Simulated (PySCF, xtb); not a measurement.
One start, two levels: PH5, start shape: pentagonal planar.

```xyz
6

P      0.0000     0.0000     0.0000
H     -0.0746     1.0394    -0.9541
H     -1.2991     0.5527     0.0571
H     -0.7283    -0.6979     0.9894
H      0.8490    -0.9840     0.5544
H      1.2530     0.0897    -0.6468
```
Charge 0, spin multiplicity 1.

With GFN2-xTB in xtb the first stationary point (minimum) lies 147.0 kcal/mol below the start; the intended bonds are there, in a shape that is trigonal bipyramidal; point group D3h.

Task: What does PBE0-D3(BJ)/def2-SVP, restricted, density fitting in PySCF 2.14.0 give from the same start?

Result: A different structure: the first stationary point (saddle of order 1 or more (94i, 39i, 38i cm⁻¹; values under 40i may be noise); C1, already split into H3P + H2, the H3P pyramidal with angles summing to 279°) lies 229.2 kcal/mol below the start; after following the imaginary mode down by a further 0.50 kcal/mol, it ends as a complex of H3P + H2 (closest contact P1···H4 3.1 Å), SMILES P.[H][H]; point group Cs.
Distances (Å): P1–H2 1.429, P1–H3 1.428, P1–H6 1.428, H4–H5 0.762; angles (°): H2–P1–H3 93.2, H2–P1–H6 93.2, H3–P1–H6 93.2; closest contact between the pieces: P1···H4 3.06. GFN2-xTB: The run left the plane of its flat start without a push: numerical noise or an electronic solution of lower symmetry broke it.
PBE0-D3(BJ): At the first point: The run left the plane of its flat start without a push: numerical noise or an electronic solution of lower symmetry broke it.
PBE0-D3(BJ): At the end point: Distances between the pieces and their soft modes are only loosely converged. Bonds are judged by distance (1.2 times the sum of covalent radii, 1.32 for bridging hydrogen, 1.5 where pieces are held stiffly; atoms across a flat four-ring of two O, N, S or halogen bridges, and doubly bridged s-block atoms, are not joined).
